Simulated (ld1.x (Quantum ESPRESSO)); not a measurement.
# aluminium (Al): PAW pseudisation with PBE, fully relativistic reference atom.

Input for ld1.x (Quantum ESPRESSO) 7.5:

```
&input
   title='Al', zed=13., rel=2, dft='PBE', iswitch=3,
   config='[Ne] 3s2 3p1', rel_dist='average',
   nld=3, rlderiv=1.20, eminld=-10.0, emaxld=5.0, deld=0.04
 /
 &inputp
   pseudotype=3, lpaw=.true., tm=.true., lloc=-1, rcloc=1.00,
   nlcc=.true., new_core_ps=.true., rcore=0.75,
   which_augfun='BESSEL', rmatch_augfun=0.65,
   file_pseudopw='Al.UPF', file_wfcaegen='ae.wfc', file_wfcncgen='nc.wfc', file_beta='beta', file_chi='chi', file_wfcusgen='us.wfc'
 /
4
2S  1  0   2.00   0.00  0.90  1.00  0.0
3S  2  0   2.00   0.00  0.90  1.00  0.0
2P  2  1   6.00   0.00  1.00  1.10  0.0
3P  3  1   1.00   0.00  1.00  1.10  0.0
 &test
   configts(1)='2s2 2p6 3s2 3p1'
 /
```

Command:

```bash
ld1.x < Al.in > Al.out
```

Output (shortened: banner, matrices, multipoles, cross overlaps and the repeated all-electron block are left out):

```
Program LD1 v.7.5
     --------------------------- All-electron run ----------------------------

     Al
     dirac relativistic calculation

     atomic number is 13.00
     dft =PBE   lsd =0 sic =0 latt =0  beta=0.20 tr2=1.0E-14
     Exchange-correlation= PBE
                           (   1   4   3   4   0   0   0)
     mesh =1135 r(mesh) = 100.48924 a.u. xmin = -7.00 dx = 0.01250
     1 Ry =  13.60569312 eV, c = 137.03599908

     n l j   nl                  e(Ry)          e(Ha)          e(eV)
     Spin orbit split results
     1 0 0.5 1S 1( 2.00)      -111.0599       -55.5300     -1511.0469
     2 0 0.5 2S 1( 2.00)        -7.9494        -3.9747      -108.1569
     2 1 0.5 2P 1( 2.00)        -5.1397        -2.5698       -69.9287
     2 1 1.5 2P 1( 4.00)        -5.1072        -2.5536       -69.4874
     3 0 0.5 3S 1( 2.00)        -0.5698        -0.2849        -7.7526
     3 1 0.5 3P 1( 0.33)        -0.2001        -0.1001        -2.7229
     3 1 1.5 3P 1( 0.67)        -0.1989        -0.0995        -2.7066
     Averaged results
     1 0     1S 1( 2.00)      -111.0599       -55.5300     -1511.0469
     2 0     2S 1( 2.00)        -7.9494        -3.9747      -108.1569
     2 1     2P 1( 6.00)        -5.1180        -2.5590       -69.6345
     3 0     3S 1( 2.00)        -0.5698        -0.2849        -7.7526
     3 1     3P 1( 1.00)        -0.1993        -0.0997        -2.7120

     final scf error:  4.1E-15 reached in  27 iterations

     Etot =    -485.371128 Ry,    -242.685564 Ha,   -6603.810616 eV

     Ekin =     486.429342 Ry,     243.214671 Ha,    6618.208354 eV
     Encl =   -1160.931492 Ry,    -580.465746 Ha,  -15795.277623 eV
     Eh   =     225.999200 Ry,     112.999600 Ha,    3074.875756 eV
     Exc  =     -36.868177 Ry,     -18.434089 Ha,    -501.617104 eV

     normalization and overlap integrals

     s(1S/1S) =  1.000000  <r> =   0.1202  <r2> =    0.0195  r(max) =   0.0779
     s(2S/2S) =  1.000000  <r> =   0.6260  <r2> =    0.4700  r(max) =   0.4954
     s(2P/2P) =  1.000000  <r> =   0.6019  <r2> =    0.4610  r(max) =   0.4264
     s(2P/2P) =  1.000000  <r> =   0.6042  <r2> =    0.4643  r(max) =   0.4317
     s(3S/3S) =  1.000000  <r> =   2.5429  <r2> =    7.5542  r(max) =   2.0856
     s(3P/3P) =  1.000000  <r> =   3.4417  <r2> =   14.3038  r(max) =   2.6447
     s(3P/3P) =  1.000000  <r> =   3.4513  <r2> =   14.3838  r(max) =   2.6447

     ------------------------ End of All-electron run ------------------------

     --------------------- Generating PAW atomic setup --------------------

      Generating local potential from pseudized AE potential:
      Matching radius rcloc =   1.0000

      Local pseudo, rcloc= 1.010 Estimated cut-off energy=    23.51 Ry

      Computing core charge for nlcc:

       r > 0.76 : true rho core
      Core charge pseudized with two Bessel functions
      Integrated core pseudo-charge :   0.00

     Fully relativistic calculation: |psi|^2

     Wfc 2S LC norm =  0.99971358 SC norm =  0.00028421 missing  0.00000221
     Speed at rcutus      1.103 a.u.,  v/c =  0.008051,  (v/c)^2 = -0.00006481

     Wfc 3S LC norm =  0.99997106 SC norm =  0.00002434 missing  0.00000460
     Speed at rcutus      0.464 a.u.,  v/c =  0.003388,  (v/c)^2 =  0.00001148

     Wfc 2P LC norm =  0.99973567 SC norm =  0.00026367 missing  0.00000066
     Speed at rcutus      0.484 a.u.,  v/c =  0.003531,  (v/c)^2 = -0.00001247

     Wfc 2P LC norm =  0.99973699 SC norm =  0.00025924 missing  0.00000377
     Speed at rcutus      0.476 a.u.,  v/c =  0.003475,  (v/c)^2 = -0.00001208

     Wfc 3P LC norm =  0.99998298 SC norm =  0.00001315 missing  0.00000387
     Speed at rcutus      0.343 a.u.,  v/c =  0.002501,  (v/c)^2 =  0.00000626

     Wfc 3P LC norm =  0.99998306 SC norm =  0.00001032 missing  0.00000662
     Speed at rcutus      0.338 a.u.,  v/c =  0.002468,  (v/c)^2 =  0.00000609
      Wfc-us  2S rcutus= 1.010  Estimated cut-off energy=    51.03 Ry
      Wfc-us  3S rcutus= 1.010  Estimated cut-off energy=   104.70 Ry
      Wfc-us  2P rcutus= 1.089  Estimated cut-off energy=    69.72 Ry
      Wfc-us  2P rcutus= 1.089  Estimated cut-off energy=    69.69 Ry
      Wfc-us  3P rcutus= 1.089  Estimated cut-off energy=   134.05 Ry
      Wfc-us  3P rcutus= 1.089  Estimated cut-off energy=   133.91 Ry

     Required augmentation: BESSEL   radius:    0.650000
     Suggested rho cutoff for augmentation: 128.11 Ry

     Estimated PAW energy = -178.407532 Ryd

     ------------------- End of pseudopotential generation -------------------

     Computing logarithmic derivative in   1.19581
     Computing logarithmic derivative in   1.19581
     Computing the partial wave expansion
     R is outside the sphere for l=    0 j= 0.50
     R is outside the sphere for l=    0 j= 0.50
     R is outside the sphere for l=    1 j= 0.50
     R is outside the sphere for l=    1 j= 0.50
     R is outside the sphere for l=    1 j= 1.50
     R is outside the sphere for l=    1 j= 1.50

     ---------------------- Testing the pseudopotential ----------------------

     Al
     dirac relativistic calculation

     atomic number is 13.00   valence charge is 11.00
     dft = SLA  PW   PBX  PBC   lsd =0 sic =0 latt =0  beta=0.20 tr2=1.0E-14
     mesh =1135 r(mesh) = 100.48924 xmin = -7.00 dx = 0.01250

     n l  j  nl             e AE (Ry)       e PS (Ry)    De AE-PS (Ry)
     1 0 0.5 2S   1( 2.00)       -7.94938       -7.94940        0.00002
     2 1 0.5 2P   1( 2.00)       -5.13966       -5.13968        0.00002
     2 1 1.5 2P   1( 4.00)       -5.10723       -5.10725        0.00003
     2 0 0.5 3S   1( 2.00)       -0.56981       -0.56980       -0.00000
     3 1 0.5 3P   1( 0.33)       -0.20013       -0.20012       -0.00001
     3 1 1.5 3P   1( 0.67)       -0.19893       -0.19893        0.00000

     eps = 7.9E-15  iter =  5

     Etot =    -485.371128 Ry,    -242.685564 Ha,   -6603.810616 eV
     Etotps =  -178.407470 Ry,     -89.203735 Ha,   -2427.357282 eV

     Ekin =     167.826090 Ry,      83.913045 Ha,    2283.390275 eV
     Encl =    -429.766801 Ry,    -214.883400 Ha,   -5847.275203 eV
     Ehrt =     120.401456 Ry,      60.200728 Ha,    1638.145259 eV
     Ecxc =     -36.868215 Ry,     -18.434107 Ha,    -501.617613 eV
     (Ecc =      -0.000600 Ry,      -0.000300 Ha,      -0.008158 eV)

     ---------------------- End of pseudopotential test ----------------------
```

Generation and configuration tests took about 1.6 s on one core of a shared server CPU.

Transferability test of the new file with ld1.x, input:

```
&input
   title='Al', zed=13., rel=2, dft='PBE', iswitch=2,
   config='[Ne] 3s2 3p1', rel_dist='average'
 /
 &test
   file_pseudo='Al.UPF', nconf=8,
   configts(1)='2s2 2p6 3s2 3p1',
   configts(2)='2s2 2p6 3s2 3p0',
   configts(3)='2s2 2p6 3s1 3p0',
   configts(4)='2s2 2p6 3s0 3p0',
   configts(5)='2s2 2p6 3s2 3p0.5',
   configts(6)='2s2 2p6 3s2 3p1.3',
   configts(7)='2s1 2p6 3s2 3p1',
   configts(8)='2s2 2p6 3s1 3p1'
 /
```

```bash
ld1.x < Al.test.in > Al.test.out
```

Pseudopotential blocks of its output, shortened (energy terms left out):

```
     ---------------------- Testing the pseudopotential ----------------------

     n l  j  nl             e AE (Ry)       e PS (Ry)    De AE-PS (Ry)
     1 0 0.5 2S   1( 2.00)       -7.94938       -7.94940        0.00002
     2 1 0.5 2P   1( 2.00)       -5.13966       -5.13968        0.00002
     2 1 1.5 2P   1( 4.00)       -5.10723       -5.10725        0.00003
     2 0 0.5 3S   1( 2.00)       -0.56981       -0.56980       -0.00000
     3 1 0.5 3P   1( 0.33)       -0.20013       -0.20012       -0.00001
     3 1 1.5 3P   1( 0.67)       -0.19893       -0.19893        0.00000

     eps = 7.9E-15  iter =  5

     Etot =    -485.371128 Ry,    -242.685564 Ha,   -6603.810616 eV
     Etotps =  -178.407470 Ry,     -89.203735 Ha,   -2427.357282 eV

     ---------------------- End of pseudopotential test ----------------------

          ---------------------- Testing the pseudopotential ----------------------

     n l  j  nl             e AE (Ry)       e PS (Ry)    De AE-PS (Ry)
     1 0 0.5 2S   1( 2.00)       -8.56215       -8.56226        0.00011
     2 1 0.5 2P   1( 2.00)       -5.75330       -5.75353        0.00023
     2 1 1.5 2P   1( 4.00)       -5.72082       -5.72105        0.00024
     2 0 0.5 3S   1( 2.00)       -1.08850       -1.08849       -0.00002
     3 1 0.5 3P   1( 0.00)       -0.66657       -0.66654       -0.00003
     3 1 1.5 3P   1( 0.00)       -0.66482       -0.66481       -0.00002

     eps = 2.7E-15  iter = 10

     Etot =    -484.947682 Ry,    -242.473841 Ha,   -6598.049337 eV
     Etotps =  -177.984039 Ry,     -88.992020 Ha,   -2421.596217 eV
     dEtot_ae =       0.423446 Ry
     dEtot_ps =       0.423430 Ry,   Delta E=       0.000016 Ry

     ---------------------- End of pseudopotential test ----------------------

          ---------------------- Testing the pseudopotential ----------------------

     n l  j  nl             e AE (Ry)       e PS (Ry)    De AE-PS (Ry)
     1 0 0.5 2S   1( 2.00)       -9.46361       -9.46295       -0.00065
     2 1 0.5 2P   1( 2.00)       -6.65518       -6.65444       -0.00074
     2 1 1.5 2P   1( 4.00)       -6.62255       -6.62182       -0.00073
     2 0 0.5 3S   1( 1.00)       -1.74539       -1.74530       -0.00008
     3 1 0.5 3P   1( 0.00)       -1.26600       -1.26592       -0.00008
     3 1 1.5 3P   1( 0.00)       -1.26354       -1.26348       -0.00006

     eps = 1.8E-15  iter = 10

     Etot =    -483.534648 Ry,    -241.767324 Ha,   -6578.824031 eV
     Etotps =  -176.571060 Ry,     -88.285530 Ha,   -2402.371662 eV
     dEtot_ae =       1.836480 Ry
     dEtot_ps =       1.836409 Ry,   Delta E=       0.000071 Ry

     ---------------------- End of pseudopotential test ----------------------

          ---------------------- Testing the pseudopotential ----------------------

     n l  j  nl             e AE (Ry)       e PS (Ry)    De AE-PS (Ry)
     1 0 0.5 2S   1( 2.00)      -10.48347      -10.48376        0.00029
     2 1 0.5 2P   1( 2.00)       -7.67523       -7.67557        0.00034
     2 1 1.5 2P   1( 4.00)       -7.64236       -7.64270        0.00034
     2 0 0.5 3S   1( 0.00)       -2.40336       -2.40380        0.00044
     3 1 0.5 3P   1( 0.00)       -1.85570       -1.85576        0.00006
     3 1 1.5 3P   1( 0.00)       -1.85221       -1.85230        0.00008

     eps = 2.1E-15  iter =  9

     Etot =    -481.444100 Ry,    -240.722050 Ha,   -6550.380677 eV
     Etotps =  -174.480456 Ry,     -87.240228 Ha,   -2373.927539 eV
     dEtot_ae =       3.927028 Ry
     dEtot_ps =       3.927014 Ry,   Delta E=       0.000014 Ry

     ---------------------- End of pseudopotential test ----------------------

          ---------------------- Testing the pseudopotential ----------------------

     n l  j  nl             e AE (Ry)       e PS (Ry)    De AE-PS (Ry)
     1 0 0.5 2S   1( 2.00)       -8.23149       -8.23155        0.00006
     2 1 0.5 2P   1( 2.00)       -5.42211       -5.42222        0.00011
     2 1 1.5 2P   1( 4.00)       -5.38966       -5.38978        0.00012
     2 0 0.5 3S   1( 2.00)       -0.81536       -0.81535       -0.00001
     3 1 0.5 3P   1( 0.17)       -0.41998       -0.41997       -0.00002
     3 1 1.5 3P   1( 0.33)       -0.41852       -0.41852       -0.00000

     eps = 5.2E-15  iter =  9

     Etot =    -485.217838 Ry,    -242.608919 Ha,   -6601.724999 eV
     Etotps =  -178.254184 Ry,     -89.127092 Ha,   -2425.271727 eV
     dEtot_ae =       0.153290 Ry
     dEtot_ps =       0.153285 Ry,   Delta E=       0.000005 Ry

     ---------------------- End of pseudopotential test ----------------------

          ---------------------- Testing the pseudopotential ----------------------

     n l  j  nl             e AE (Ry)       e PS (Ry)    De AE-PS (Ry)
     1 0 0.5 2S   1( 2.00)       -7.80808       -7.80808       -0.00000
     2 1 0.5 2P   1( 2.00)       -4.99824       -4.99823       -0.00002
     2 1 1.5 2P   1( 4.00)       -4.96581       -4.96580       -0.00001
     2 0 0.5 3S   1( 2.00)       -0.44076       -0.44076       -0.00000
     3 1 0.5 3P   1( 0.43)       -0.08552       -0.08551       -0.00001
     3 1 1.5 3P   1( 0.87)       -0.08447       -0.08448        0.00000

     eps = 3.6E-15  iter =  9

     Etot =    -485.413362 Ry,    -242.706681 Ha,   -6604.385236 eV
     Etotps =  -178.449707 Ry,     -89.224853 Ha,   -2427.931948 eV
     dEtot_ae =      -0.042234 Ry
     dEtot_ps =      -0.042237 Ry,   Delta E=       0.000003 Ry

     ---------------------- End of pseudopotential test ----------------------

          ---------------------- Testing the pseudopotential ----------------------

     n l  j  nl             e AE (Ry)       e PS (Ry)    De AE-PS (Ry)
     1 0 0.5 2S   1( 1.00)       -9.83674       -9.81337       -0.02338  !
     2 1 0.5 2P   1( 2.00)       -7.06542       -7.03667       -0.02876  !
     2 1 1.5 2P   1( 4.00)       -7.03043       -7.00172       -0.02870  !
     2 0 0.5 3S   1( 2.00)       -1.33859       -1.33885        0.00026
     3 1 0.5 3P   1( 0.33)       -0.84772       -0.84686       -0.00086
     3 1 1.5 3P   1( 0.67)       -0.84520       -0.84433       -0.00088

     eps = 4.5E-15  iter = 17

     Etot =    -476.499091 Ry,    -238.249545 Ha,   -6483.100404 eV
     Etotps =  -169.544235 Ry,     -84.772118 Ha,   -2306.766834 eV
     dEtot_ae =       8.872037 Ry
     dEtot_ps =       8.863234 Ry,   Delta E=       0.008802 Ry

     ---------------------- End of pseudopotential test ----------------------

          ---------------------- Testing the pseudopotential ----------------------

     n l  j  nl             e AE (Ry)       e PS (Ry)    De AE-PS (Ry)
     1 0 0.5 2S   1( 2.00)       -8.68984       -8.68911       -0.00073
     2 1 0.5 2P   1( 2.00)       -5.87998       -5.87900       -0.00098
     2 1 1.5 2P   1( 4.00)       -5.84747       -5.84650       -0.00097
     2 0 0.5 3S   1( 1.00)       -1.14733       -1.14726       -0.00007
     3 1 0.5 3P   1( 0.33)       -0.71775       -0.71773       -0.00003
     3 1 1.5 3P   1( 0.67)       -0.71592       -0.71591       -0.00001

     eps = 5.9E-15  iter = 13

     Etot =    -484.520661 Ry,    -242.260330 Ha,   -6592.239425 eV
     Etotps =  -177.557041 Ry,     -88.778520 Ha,   -2415.786609 eV
     dEtot_ae =       0.850467 Ry
     dEtot_ps =       0.850429 Ry,   Delta E=       0.000038 Ry

     ---------------------- End of pseudopotential test ----------------------
```
